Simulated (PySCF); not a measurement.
The bridging unit E of a benzo-fused heterole is swapped. Isolated molecules, 0 K electronic values unless said otherwise. Strings in code marks are SMILES.

The T1 excitation (TDA) from two functionals at the same geometries (PBE0-D3(BJ)/def2-SVP), both in PySCF: PBE-D3(BJ)/def2-TZVP and ωB97X-D3(BJ)/def2-TZVP. Excitations are Tamm–Dancoff values on a coarser integration grid. The basis has no diffuse functions, so Rydberg states are missing or too high.

| species | ωB97X-D3(BJ)/def2-TZVP (eV) |
|---|---|
| E = N(C) (`Cn1ccc2ccccc21`) | 3.60 |
| E = [GeH2] (`[CH]1=Cc2cccc[c]2[GeH2]1`) | 3.24 |
| E = [BH] (`B1C=Cc2ccccc21`) | 2.13 |
| E = [Si](F)(F) (`c1c2c([Si](F)(C=C2)F)ccc1`) | 3.03 |

**Question.** What does PBE-D3(BJ)/def2-TZVP give for each?

**Answer.** 
- E = N(C) (`Cn1ccc2ccccc21`): 3.31
- E = [GeH2] (`[CH]1=Cc2cccc[c]2[GeH2]1`): 3.02
- E = [BH] (`B1C=Cc2ccccc21`): 1.81
- E = [Si](F)(F) (`c1c2c([Si](F)(C=C2)F)ccc1`): 2.78
Over these rows, drawn at random from the members with no instability flagged (it was tested for open shells, ions and some series alone), PBE minus ωB97X-D3(BJ): mean -0.27 eV, from -0.32 eV to -0.22 eV.
